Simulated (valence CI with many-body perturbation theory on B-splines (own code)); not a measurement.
## Lv⁶⁶⁺: fill in the table

Method: valence CI with perturbative core correlation (CI+MBPT): four valence electrons over a frozen Dirac-Fock core [Kr] 4d10, a basis of 8 s, 8 p, 9 d, 9 f, 6 g, 3 h, 2 i functions for each j, with the one-electron correlation potential Σ1 (screened to all orders), the two-electron term Σ2, the three-electron term Σ3, Breit, model QED; selected single and double excitations, second order for the rest (own B-spline code, finite nucleus).

No measured spectrum was set against this ion. As an estimate, large intervals hold to a few tenths of a per cent, small ones and those within an open d or f shell to about a per cent. Only levels of the ground parity were solved; by the run's estimate the other parity begins above the list, which can be wrong where configurations are misplaced. The start configuration was taken from a lighter ion of the sequence.

| Level | E (eV) |
| --- | --- |
| (4f5/2^4) J=4 | 0.000 |
| (4f5/2^4) J=2 | 7.692 |
| (4f5/2^4) J=0 | 25.353 |
| (4f5/2^3 4f7/2) J=5 [a] | 48.088 |
| (4f5/2^3 4f7/2) J=4 [a] | 52.239 |
| (4f5/2^3 4f7/2) J=1 [a] | ? |
| (4f5/2^3 4f7/2) J=6 [a] | 55.330 |
| (4f5/2^3 4f7/2) J=7 | 55.984 |
| (4f5/2^3 4f7/2) J=8 | ? |
| (4f5/2^3 4f7/2) J=3 [a] | 56.492 |
| (4f5/2^3 4f7/2) J=2 [a] | 57.100 |
| (4f5/2^3 4f7/2) J=3 [b] | ? |
| (4f5/2^3 4f7/2) J=2 [b] | 60.414 |
| (4f5/2^3 4f7/2) J=5 [b] | ? |
| (4f5/2^3 4f7/2) J=4 [b] | 67.890 |
| (4f5/2^3 4f7/2) J=1 [b] | 71.952 |
| (4f5/2^3 4f7/2) J=6 [b] | 75.800 |
| (4f5/2^3 4f7/2) J=4 [c] | ? |
| (4f5/2^3 4f7/2) J=3 [c] | ? |
| (4f5/2^3 4f7/2) J=5 [c] | 81.006 |

Levels are named by their leading jj configuration (3d3/2^4 stands for four electrons in 3d with j = 3/2), which in mixed levels can hold well under half, so a name can repeat and another be missing. Letters in brackets count levels of one name in rising energy.

The levels stand in rising order. What does the calculation give for the missing energies?

(4f5/2^3 4f7/2) J=1 [a] 54.475; (4f5/2^3 4f7/2) J=8 56.422; (4f5/2^3 4f7/2) J=3 [b] 58.249; (4f5/2^3 4f7/2) J=5 [b] 63.193; (4f5/2^3 4f7/2) J=4 [c] 76.277; (4f5/2^3 4f7/2) J=3 [c] 80.836.

A run of the calculation behind this took 4.7 min of wall time on one thread of Intel Xeon Platinum 8375C (Ice Lake). The host was shared with other jobs, which can slow a run.
